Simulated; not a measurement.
Ionisation ladder of californium, from Cf66+ to Cf87+. Each ion is in the ground configuration listed by NIST, and IE = E(next ion) - E(this ion). Method: non-relativistic Kohn-Sham, PBE, spin-polarised, spherical densities, point nucleus; open shells are filled with parallel spins first (spin-orbit coupling, left out, can overturn this in heavy ions); relativity is left out, which matters for an element this heavy; computed with a radial shooting solver on a logarithmic mesh with Libxc functionals.

species      configuration  E (hartree)  IE, Delta-SCF (eV)  -e(HOMO) (eV)     HOMO  <r> HOMO (bohr)  IE, NIST (eV)    kind  error (eV)
Cf66+    [Ar] 3d10 4s2 4p2  -25992.2181              4551.6         4513.5    4p up            0.290           5100  theory      -548.4
Cf67+    [Ar] 3d10 4s2 4p1  -25824.9506              4627.0         4589.5    4p up            0.289           5190  theory      -563.0
Cf68+        [Ar] 3d10 4s2  -25654.9113              4826.5         4790.0       4s            0.294           5430  theory      -603.5
Cf69+        [Ar] 3d10 4s1  -25477.5409              4908.6         4871.8    4s up            0.293           5520  theory      -611.4
Cf70+            [Ar] 3d10  -25297.1544              8753.2         8663.9       3d            0.126           8730  theory       +23.2
Cf71+             [Ar] 3d9  -24975.4795              8932.3         8842.6  3d down            0.126           8900  theory       +32.3
Cf72+             [Ar] 3d8  -24647.2226              9112.1         9022.1  3d down            0.125           9090  theory       +22.1
Cf73+             [Ar] 3d7  -24312.3585              9292.4         9202.2  3d down            0.124           9290  theory        +2.4
Cf74+             [Ar] 3d6  -23970.8698              9472.8         9382.6  3d down            0.124           9480  theory        -7.2
Cf75+             [Ar] 3d5  -23622.7505              9706.3         9613.2    3d up            0.123           9660  theory       +46.3
Cf76+             [Ar] 3d4  -23266.0499              9893.0         9799.5    3d up            0.122          10140  theory      -247.0
Cf77+             [Ar] 3d3  -22902.4887             10080.3         9986.6    3d up            0.122          10330  theory      -249.7
Cf78+             [Ar] 3d2  -22532.0432             10268.1        10174.2    3d up            0.121          10550  theory      -281.9
Cf79+             [Ar] 3d1  -22154.6983             10455.9        10362.0    3d up            0.121          10740  theory      -284.1
Cf80+                 [Ar]  -21770.4503             10965.8        10886.2       3p            0.140          11300  theory      -334.2
Cf81+         [Ne] 3s2 3p5  -21367.4631             11124.0        11045.3  3p down            0.140          11470  theory      -346.0
Cf82+         [Ne] 3s2 3p4  -20958.6623             11279.5        11202.4  3p down            0.140          11650  theory      -370.5
Cf83+         [Ne] 3s2 3p3  -20544.1485             11485.1        11404.2    3p up            0.139          11820  theory      -334.9
Cf84+         [Ne] 3s2 3p2  -20122.0793             11645.8        11565.8    3p up            0.139          13450  theory     -1804.2
Cf85+         [Ne] 3s2 3p1  -19694.1041             11803.7        11725.4    3p up            0.138          13660  theory     -1856.3
Cf86+             [Ne] 3s2  -19260.3271             12130.6        12061.4       3s            0.147          14080  theory     -1949.4
Cf87+             [Ne] 3s1  -18814.5344             12296.1        12226.5    3s up            0.146          14280  theory     -1983.9

Reference values: NIST Atomic Spectra Database (exp. = measured, semi-emp. = semi-empirical, theory = theoretical value adopted there). The ionisation energy per charge of the ion left behind rises most, in proportion, at Cf70+ ([Ar] 3d10), from 70.122 to 123.28 eV. Relativity is left out here, which matters for elements this heavy. Open shells are spherical and high-spin; term and fine-structure splittings are not resolved.

Timing: 23 timed runs behind this needed 0.06 to 0.15 s of wall time each (median 0.11 s), on one thread (processor not recorded).
